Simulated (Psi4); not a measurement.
Vertical ionisation from total energies

System: the amido-bridged dimer In2(μ-NH2)2F4 (H4F4In2N2), singlet, at a GFN2-xTB geometry (such geometries of metal compounds can be far from the true shape) (core potentials on In). Level: R2SCAN/def2-SV(P) run with Psi4 1.11. Sums are taken with unrounded values, so a last digit can differ.

Total energies at one geometry, open shells unrestricted:

```csv
state,E (Eh)
"charge +0, multiplicity 1",-891.23399
"charge +1, multiplicity 2",-890.83987
"charge +0, multiplicity 3",-891.04300
```

### Question
Work out the vertical ionisation energy, the singlet-triplet gap.

### Answer
IP = E(+1) - E(0) = 0.39412 Eh × 27.2114 eV/Eh = 10.72 eV. The triplet lies 0.19099 Eh = 5.20 eV above the singlet. All are values of this method in this basis, for the states on which the SCF converged; none is measured.
